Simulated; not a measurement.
The program was given this input:
Input:
```yaml
crystal:
  periodic: [false, false, false]
  atoms:
    - {symbol: B, position_ang: [0.02149908, -0.02457271, -0.04758981]}
    - {symbol: Br, position_ang: [-1.60547699, -1.16290569, -0.12149488]}
    - {symbol: Br, position_ang: [0.01555139, 1.76890099, -0.90300304]}
    - {symbol: Br, position_ang: [1.58685430, -0.60248491, 1.03129646]}
basis:
  gaussian:
    orbitals: def2-TZVPD
hamiltonian:
  xc: b3lyp
total_charge: -1
magnetization: {spin_polarized: true, initial_magnetization: 1}
```

Task: What total energy does B3LYP/def2-TZVPD give?

Result: -7747.5360 Eh

Task: Estimate the <S^2> that B3LYP/def2-TZVPD returns for this input.

Result: 0.756

Task: What number of basis functions does B3LYP/def2-TZVPD give?

Result: 208

A gas-phase anion may not be bound at this level; its values then depend on the basis.
